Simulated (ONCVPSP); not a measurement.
## Pseudopotential generation for chromium (Cr): ONCV, PBEsol, scalar-relativistic.

The input file (ONCVPSP 4.0.1):

```
# ATOM AND REFERENCE CONFIGURATION
# atsym  z   nc   nv     iexc    psfile
  Cr 24.00    3    3  -116133      upf
#
#   n    l    f
    1    0    2.00
    2    0    2.00
    2    1    6.00
    3    0    2.00
    3    1    6.00
    3    2    4.00
#
# PSEUDOPOTENTIAL AND OPTIMIZATION
# lmax
    2
#
#   l,   rc,      ep,       ncon, nbas, qcut
    0    1.40    0.00    4    8    9.90
    1    1.25    0.00    5   10   13.50
    2    2.05    0.00    4    9    8.50
#
# LOCAL POTENTIAL
# lloc, lpopt,  rc(5),   dvloc0
    4    5    1.20    3.00
#
# VANDERBILT-KLEINMAN-BYLANDER PROJECTORs
# l, nproj, debl
    0    2    2.40
    1    2    2.20
    2    3    3.10
#
# MODEL CORE CHARGE
# icmod, fcfact, rcfact
    0    0.00    0.00
#
# LOG DERIVATIVE ANALYSIS
# epsh1, epsh2, depsh
   -5.00    5.00    0.04
#
# OUTPUT GRID
# rlmax, drl
    6.00    0.01
#
# TEST CONFIGURATIONS
# ncnf
    4
# nvcnf
#   n    l    f
    4
    3    0    2.00
    3    1    6.00
    3    2    5.00
    4    0    1.00
#
    3
    3    0    2.00
    3    1    6.00
    3    2    5.00
#
    3
    3    0    2.00
    3    1    6.00
    3    2    3.00
#
    4
    3    0    2.00
    3    1    6.00
    3    2    5.00
    4    1    1.00
#
```

Command:

```bash
oncvpsp.x < Cr.dat > Cr.out
```

Resulting log (shortened: citation, most of the input echo, consistency checks and plot data are left out):

```
ONCVPSP  (Optimized Norm-Conservinng Vanderbilt PSeudopotential)
scalar-relativistic version 4.0.1

#   n    l    f        energy (Ha)
    1    0    2.00    -2.1665985E+02
    2    0    2.00    -2.5274163E+01
    2    1    6.00    -2.1376226E+01
    3    0    2.00    -3.4868003E+00
    3    1    6.00    -2.4369296E+00
    3    2    4.00    -8.3838043E-01

Reference configufation results
  iterations    22
  all-electron total energy (Ha)   -1.04861178D+03

Begin loop to  construct optimized pseudo wave functions
and semi-local pseudopoentials for all angular momenta

WARNING wellstate: negative energy specified for n= 4 l=  0
WARNING scattering state with energy  0.25000000
WARNING will be used for the first projector

   Wellstate for l =  0  n =  5
     eigenvalue =   0.2500
     asymptotic potential =   0.7500
     half-point radius =  3.6550

Calculating optimized projector #   1

 for l=   0

    Fraction of norm inside rc  0.921077
    Optimizing pswf for qcut=   9.91 a_B^-1,  ecut=  49.12 Ha
    Residual kinetic energy error=  1.20D-07 Ha

    Energy error per electron        Cutoff
         Ha          eV             Ha
         0.01000     0.27211       22.57
         0.00100     0.02721       30.49
         0.00010     0.00272       36.51
         0.00001     0.00027       41.49

Calculating optimized projector #   2

 for l=   0

    Fraction of norm inside rc  0.041006
    Optimizing pswf for qcut=   9.91 a_B^-1,  ecut=  49.12 Ha
    Residual kinetic energy error=  1.86D-07 Ha

    Energy error per electron        Cutoff
         Ha          eV             Ha
         0.01000     0.27211       15.35
         0.00100     0.02721       26.87
         0.00010     0.00272       34.80
         0.00001     0.00027       40.96

WARNING wellstate: negative energy specified for n= 4 l=  1
WARNING scattering state with energy  0.25000000
WARNING will be used for the first projector

   Wellstate for l =  1  n =  5
     eigenvalue =   0.2500
     asymptotic potential =   0.7500
     half-point radius =  4.4921

Calculating optimized projector #   1

 for l=   1

    Fraction of norm inside rc  0.802527
    Optimizing pswf for qcut=  13.51 a_B^-1,  ecut=  91.19 Ha
    Residual kinetic energy error=  3.95D-08 Ha

    Energy error per electron        Cutoff
         Ha          eV             Ha
         0.01000     0.27211       19.69
         0.00100     0.02721       47.45
         0.00010     0.00272       62.02
         0.00001     0.00027       72.64

Calculating optimized projector #   2

 for l=   1

    Fraction of norm inside rc  0.031892
    Optimizing pswf for qcut=  13.51 a_B^-1,  ecut=  91.19 Ha
    Residual kinetic energy error=  5.25D-09 Ha

    Energy error per electron        Cutoff
         Ha          eV             Ha
         0.01000     0.27211       14.59
         0.00100     0.02721       21.18
         0.00010     0.00272       49.87
         0.00001     0.00027       64.22

   Wellstate for l =  2  n =  6
     eigenvalue =   2.2616
     asymptotic potential =   2.7616
     half-point radius =  3.9563

   Wellstate for l =  2  n =  7
     eigenvalue =   5.3616
     asymptotic potential =   5.8616
     half-point radius =  3.4449

Calculating optimized projector #   1

 for l=   2

    Fraction of norm inside rc  0.891191
    Optimizing pswf for qcut=   8.49 a_B^-1,  ecut=  36.07 Ha
    Residual kinetic energy error=  1.59D-07 Ha

    Energy error per electron        Cutoff
         Ha          eV             Ha
         0.01000     0.27211       21.52
         0.00100     0.02721       25.69
         0.00010     0.00272       29.22
         0.00001     0.00027       31.97

Calculating optimized projector #   2

 for l=   2

    Fraction of norm inside rc  0.136907
    Optimizing pswf for qcut=   8.49 a_B^-1,  ecut=  36.07 Ha
    Residual kinetic energy error=  5.59D-06 Ha

    Energy error per electron        Cutoff
         Ha          eV             Ha
         0.01000     0.27211       23.72
         0.00100     0.02721       28.64
         0.00010     0.00272       32.16
         0.00001     0.00027       35.27

Calculating optimized projector #   3

 for l=   2

    Fraction of norm inside rc  0.097762
    Optimizing pswf for qcut=   8.49 a_B^-1,  ecut=  36.07 Ha
    Residual kinetic energy error=  1.65D-04 Ha

    Energy error per electron        Cutoff
         Ha          eV             Ha
         0.01000     0.27211       28.53
         0.00100     0.02721       32.90
         0.00010     0.00272       39.80
         0.00001     0.00027      104.22

Construct Vanderbilt / Kleinmman-Bylander projectors

B matrix Hermiticity error, ll=   0
   1   2   -2.9931E-04

  Orthonormal projector coefficients  8.2233E+00 -4.7853E-01

B matrix Hermiticity error, ll=   1
   1   2   -2.0329E-04

  Orthonormal projector coefficients -2.7171E+00 -9.6037E-01

B matrix Hermiticity error, ll=   2
   1   2    1.2555E-04
   1   3   -1.7951E-04
   2   3    1.1239E-04

  Orthonormal projector coefficients -6.3603E+00 -3.2723E+00 -7.6577E-01

Pseudoatom total energy  -83.956737

Diagnostic tests using Vanderbilt-Kleinman-Bylander pseudopotentials
  1 or more projectors used as specified by nproj input data

   l    rcore       rmatch      e in        delta e   norm test  slope test

   0   1.4073591   1.4500896  -3.4868003  -0.0000008   1.0001653   1.0001609
   0   1.4073591   1.4500896   0.2500000   0.0000353   1.0002043   1.0002043

   1   1.2561552   1.2942948  -2.4369296  -0.0000226   1.0001470   1.0001632
   1   1.2561552   1.2942948   0.2500000   0.0000018   1.0002767   1.0002767

   2   2.0515292   2.1138181  -0.8383804  -0.0000011   1.0000474   1.0000559
   2   2.0515292   2.1138181   2.2616196   0.0000123   1.0001294   1.0001294
   2   2.0515292   2.1138181   5.3616196   0.0001333   1.0001973   1.0001973

 Testing for bound ghosts
   n   l    E NL Schr. Eq   E Basis Diag.   E Cutoff

   1   0       -3.486801       -3.486798    133.16

   2   1       -2.436952       -2.436788    317.11

   3   2       -0.838382       -0.838309    131.87

 Testing for highly-localized positive-energy ghosts
       l    <radius>/rc     E Basis Diag.   E Cutoff

Test configuration 0

   n   l     f        eae           eps        diff
   1   0  2.0000 -216.65984857
   2   0  2.0000  -25.27416270
   2   1  6.0000  -21.37622588
   3   0  2.0000   -3.48680026   -3.48680103   -7.69D-07
   3   1  6.0000   -2.43692961   -2.43695220   -2.26D-05
   3   2  4.0000   -0.83838043   -0.83838155   -1.12D-06

    Total energies and differences
      AE_ref= -1.04861178D+03  AE_tst= -1.04861178D+03  dif=  0.00D+00
      PS_ref= -8.39567370D+01  PS_tst= -8.39567370D+01  dif=  8.53D-13
      PSP excitation error= -8.53D-13

Test configuration 1

   n   l     f        eae           eps        diff
   1   0  2.0000 -215.87840031
   2   0  2.0000  -24.48745793
   2   1  6.0000  -20.59018604
   3   0  2.0000   -2.71104803   -2.71083236    2.16D-04
   3   1  6.0000   -1.66611275   -1.66563097    4.82D-04
   3   2  5.0000   -0.10763331   -0.10835992   -7.27D-04
   4   0  1.0000   -0.14758633   -0.14691846    6.68D-04

    Total energies and differences
      AE_ref= -1.04861178D+03  AE_tst= -1.04945291D+03  dif= -8.41D-01
      PS_ref= -8.39567370D+01  PS_tst= -8.47983417D+01  dif= -8.42D-01
      PSP excitation error=  4.69D-04

Test configuration 2

   n   l     f        eae           eps        diff
   1   0  2.0000 -216.13529361
   2   0  2.0000  -24.73424801
   2   1  6.0000  -20.83786298
   3   0  2.0000   -2.96636522   -2.96672420   -3.59D-04
   3   1  6.0000   -1.92297685   -1.92267651    3.00D-04
   3   2  5.0000   -0.36175879   -0.36334646   -1.59D-03

    Total energies and differences
      AE_ref= -1.04861178D+03  AE_tst= -1.04920031D+03  dif= -5.89D-01
      PS_ref= -8.39567370D+01  PS_tst= -8.45468130D+01  dif= -5.90D-01
      PSP excitation error=  1.54D-03

Test configuration 3

   n   l     f        eae           eps        diff
   1   0  2.0000 -217.33256192
   2   0  2.0000  -25.97305106
   2   1  6.0000  -22.07282531
   3   0  2.0000   -4.13254810   -4.12234480    1.02D-02
   3   1  6.0000   -3.07221374   -3.06311549    9.10D-03
   3   2  3.0000   -1.43607880   -1.42046552    1.56D-02

    Total energies and differences
      AE_ref= -1.04861178D+03  AE_tst= -1.04748338D+03  dif=  1.13D+00
      PS_ref= -8.39567370D+01  PS_tst= -8.28346080D+01  dif=  1.12D+00
      PSP excitation error=  6.27D-03

Test configuration 4

   n   l     f        eae           eps        diff
   1   0  2.0000 -215.92988599
   2   0  2.0000  -24.53416782
   2   1  6.0000  -20.63724636
   3   0  2.0000   -2.76249005   -2.76268466   -1.95D-04
   3   1  6.0000   -1.71817432   -1.71793974    2.35D-04
   3   2  5.0000   -0.15745019   -0.15880225   -1.35D-03
   4   1  1.0000   -0.06342742   -0.06316405    2.63D-04

    Total energies and differences
      AE_ref= -1.04861178D+03  AE_tst= -1.04933739D+03  dif= -7.26D-01
      PS_ref= -8.39567370D+01  PS_tst= -8.46833046D+01  dif= -7.27D-01
      PSP excitation error=  9.59D-04
```

The run took about 17 s on one core of a shared server CPU.
